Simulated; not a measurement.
Spin states of dimethyl telluride, started from a rough parent molecule geometry. Each multiplicity (1, 3, 5) was relaxed separately from this start (or a copy with other small noise):

```xyz
9

C      1.5906    -0.0887     0.0272
Te     0.0822     0.6851    -1.3446
C     -1.5907     0.1157    -0.0302
H      2.0255    -0.9761    -0.4165
H      2.3303     0.6319     0.1876
H      1.1298    -0.3634     0.9610
H     -1.1961    -0.5378     0.7479
H     -2.3446    -0.4063    -0.5928
H     -2.0270     0.9395     0.4604
```

Charge 0. Energies are electronic, without zero-point terms. Only these multiplicities were tried. The multiplicity alone is fixed; the spatial state is the one that the search reached.

Results with PBE0/def2-TZVP with def2 ECPs (unrestricted):

```csv
state,ΔE (kcal/mol),<S²>,point group,bonding,Hessian
singlet,0.0,0.00,C2v,same bonds,minimum
triplet,59.2,2.01,C1,complex of CH3Te + CH3 (closest contact H···H 2.7 Å),minimum of the loosely bound pieces
quintet,115.7,6.01,Cs,complex of CH3 + CH3 + Te (closest contact C···H 2.9 Å),very flat minimum (lowest mode 17 cm⁻¹; its symmetry is not resolved)
```

- singlet: Distances (Å): C1–Te2 2.137, C1–H4 1.088, C1–H5 1.089, C1–H6 1.088, Te2–C3 2.137, C3–H7 1.088, C3–H8 1.089, C3–H9 1.088; angles (°): Te2–C1–H4 109.9, Te2–C1–H5 107.2, Te2–C1–H6 109.9, H4–C1–H5 109.5, H4–C1–H6 110.8, H5–C1–H6 109.5, C1–Te2–C3 94.8, Te2–C3–H7 109.9 (the first ones only).
- triplet: Bonds (Å): C1–Te2 2.136, C1–H4 1.091, C1–H5 1.088, C1–H6 1.088, C3–H7 1.081, C3–H8 1.081, C3–H9 1.081; angles (°): Te2–C1–H4 106.8, Te2–C1–H5 109.2, Te2–C1–H6 110.4, H4–C1–H5 108.9, H4–C1–H6 110.0, H5–C1–H6 111.4, H7–C3–H8 120.1, H7–C3–H9 119.7 (the first ones only); closest contact between the pieces: H6···H8 2.70.
- quintet: Distances (Å): C1–H4 1.080, C1–H5 1.080, C1–H6 1.082, C3–H7 1.081, C3–H8 1.081, C3–H9 1.081; angles (°): H4–C1–H5 119.8, H4–C1–H6 120.1, H5–C1–H6 120.1, H7–C3–H8 120.1, H7–C3–H9 119.8, H8–C3–H9 120.1; closest contact between the pieces: C3···H6 2.89.

Spin–orbit coupling is left out, which matters for heavy atoms.
triplet, quintet: Which piece holds the spin is not read from the run.
triplet, quintet: Distances between the pieces and their soft modes are only loosely converged.
